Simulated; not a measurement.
Results of a calculation; reference values are marked as such.
Eu2+, 61 electrons, occupied as [Kr] 4d10 4f7 5s1.5 5p6 6p0.5 (fractional occupations, a model configuration). Code: a radial shooting solver on a logarithmic mesh with Libxc functionals. Model: scalar-relativistic Kohn-Sham, AM05, spin-polarised, spherical densities, finite nucleus; open shells are filled with parallel spins first (spin-orbit coupling, left out, can overturn this in heavy ions); Fermi nuclear charge, rms radius 5.1115 fm.

Radial electron density D(r) = 4 pi r^2 rho(r):

r (bohr),D(r) (e/bohr),spin D(r)
0.002339,14.73,0.00318
0.002723,18.38,0.00394
0.003195,23.00,0.00488
0.00372,28.19,0.00592
0.00433,34.18,0.00708
0.005041,40.93,0.00833
0.005916,48.71,0.00967
0.006887,56.47,0.0109
0.008018,64.21,0.0118
0.009409,71.76,0.0124
0.01095,77.73,0.0124
0.01275,81.89,0.0116
0.01485,83.78,0.00991
0.01742,83.15,0.00742
0.02028,80.53,0.00478
0.02361,77.05,0.00267
0.02771,74.31,0.00221
0.03225,74.58,0.00460
0.03755,79.02,0.0102
0.04371,87.60,0.0183
0.0513,98.88,0.0264
0.05972,107.9,0.0294
0.06952,111.2,0.0242
0.08159,106.4,0.0116
0.09498,96.27,0.00415
0.1106,86.44,0.0236
0.1287,83.08,0.0991
0.1511,88.31,0.271
0.1759,95.94,0.552
0.2047,96.69,0.987
0.2402,84.12,1.68
0.2797,63.72,2.65
0.3256,46.23,3.93
0.3791,39.95,5.38
0.4448,43.64,6.76
0.5178,47.62,7.56
0.6029,44.85,7.69
0.7075,35.01,7.24
0.8236,24.42,6.49
0.9588,16.81,5.57
1.116,12.69,4.51
1.31,10.24,3.27
1.525,8.038,2.12
1.775,5.577,1.17
2.083,3.182,0.536
2.425,1.575,0.253
2.823,0.7009,0.171
3.287,0.3384,0.171
3.857,0.2112,0.174
4.49,0.1523,0.146
5.227,0.09561,0.0948
6.134,0.04462,0.0446
7.141,0.01593,0.0159
8.314,0.004057,0.00406
9.679,0.0007061,0.000706

D(r) has 4 maxima, at r = 0.0155, 0.0690, 0.192, 0.530 bohr, and minima at 0.0295, 0.127, 0.382 bohr, inside which lie 1.93, 11.17, 29.34 electrons.

The calculation behind this took 0.31 s on one thread (processor not recorded).
